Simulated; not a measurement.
Program: an electronic-structure code. Geometries: PBE0-D4/def2-TZVP. ΔE: electronic, gas phase. CCSD(T)/CBS is the MP2 limit (def2-TZVPP, def2-QZVPP) plus CCSD(T) − MP2 in def2-TZVPP, frozen cores. DFT in def2-TZVPP. For Ga, Ge outer-core shells are correlated without core-valence functions, which leaves a few kJ/mol of doubt a bond. Scalar relativity is left out up to krypton. Each species was taken in one conformer, which may not be the lowest. Close contacts that the SMILES don't draw, and that count in the energies: S···Ga 2.84 Å in `[CH3][GaH][SiH2]S`.

Consider the redistribution: `C[BH][GeH2][F]` + `[CH3][GaH][SiH2]S` → `[CH3][GaH][GeH2][F]` + `CB[SiH2]S`.

(1) Is it downhill or uphill in electronic energy at CCSD(T)/CBS, and by how much? (Best estimate.)

(2) What do these levels give: PBE-D4, HF/def2-TZVPP, MP2/def2-TZVPP, MP2/def2-QZVPP, HF/CBS(def2), CCSD/CBS(def2)? (An estimate is asked.)

Largest T1 diagnostic among the species: 0.013.

## Answers

(1) The program gave: Downhill: ΔE = -10.5 kJ/mol.

(2) The calculation gave: PBE-D4 -7.3, HF/def2-TZVPP -33.8, MP2/def2-TZVPP -9.4, MP2/def2-QZVPP -9.6, HF/CBS(def2) -35.4, CCSD/CBS(def2) -14.9 kJ/mol.

From PBE to PBE0 (25 % exact exchange), in def2-TZVPP and without D4, ΔE moves by −3.3 kJ/mol. In def2-TZVPP, CCSD(T) changes the Hartree–Fock value by +22.9 kJ/mol (the triples alone add +4.4 kJ/mol) and MP2 changes it by +24.4 kJ/mol. The D4 term adds +3.5 kJ/mol with B3LYP and +1.7 kJ/mol with PBE0; it sums over pairs of atoms, weighted by their polarisabilities, and B3LYP, whose exchange is more repulsive, gets the larger term.

B3LYP here is the variant with VWN-RPA as its local correlation; programs differ in this.

Wall times of runs on species here (10 to 11 atoms): PBE-D4/def2-TZVPP single point (4 runs), 2.1 to 3 s each; MP2/def2-QZVPP single point (4 runs), 19 to 25 s each; PBE0-D4/def2-TZVP relaxation (4 runs), 26 to 48 s each; CCSD(T)/def2-TZVPP single point (4 runs), 2.1 to 6 min each. They ran on 2 to 4 threads of Arm Neoverse V1 or Arm Neoverse V2. The hosts were shared with other jobs. The program was a development build.
